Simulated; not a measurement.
Trial structure: [Ti(OH2)6]3+, ligands placed rigidly round Ti1: octahedral.

```xyz
19

Ti     0.0004    -0.0027     0.0016
O      0.0004    -0.0027     2.0279
H     -0.6484    -0.3832     2.6539
H      0.6548     0.4284     2.6130
O      0.0004    -0.0027    -2.0272
H     -0.2178     0.7518    -2.6127
H      0.2134    -0.7244    -2.6535
O      2.0272    -0.0027     0.0016
H      2.6548    -0.0462     0.7504
H      2.6115     0.0543    -0.7844
O      0.0004     2.0232     0.0016
H     -0.5395     2.6524    -0.5210
H      0.5803     2.6047     0.5382
O     -2.0291    -0.0027     0.0016
H     -2.6075    -0.7234    -0.3235
H     -2.6613     0.6718     0.3225
O      0.0004    -2.0280     0.0016
H     -0.7714    -2.6088     0.1651
H      0.7312    -2.6589    -0.1567
```
Charge +3, spin multiplicity 2.

Question: What does the optimisation end at, by PBE0/def2-SVP, unrestricted?

Answer: After 11 energy evaluations the energy has fallen by 9.39 kcal/mol and the intended bonds are there, in a shape that is octahedral. The end point (S6): minimum.

Final distances Ti1–O2 2.068 Å, Ti1–O5 2.068 Å, Ti1–O8 2.068 Å, Ti1–O11 2.068 Å, Ti1–O14 2.068 Å, Ti1–O17 2.068 Å; angles at Ti1 88, 88, 88, 88, 88, 88, 92, 92, 92, 92, 92, 92, 180, 180, 180°.

At the end point <S²> = 0.75. The multiplicity was held at 2; other spin states were not compared, and one may lie lower. Bonds are judged by distance (1.2 times the sum of covalent radii, 1.32 for bridging hydrogen, 1.5 where pieces are held stiffly; atoms across a flat four-ring of two O, N, S or halogen bridges, and doubly bridged s-block atoms, are not joined).

The first relaxation and Hessian took about 30 core-minutes (a rough figure).
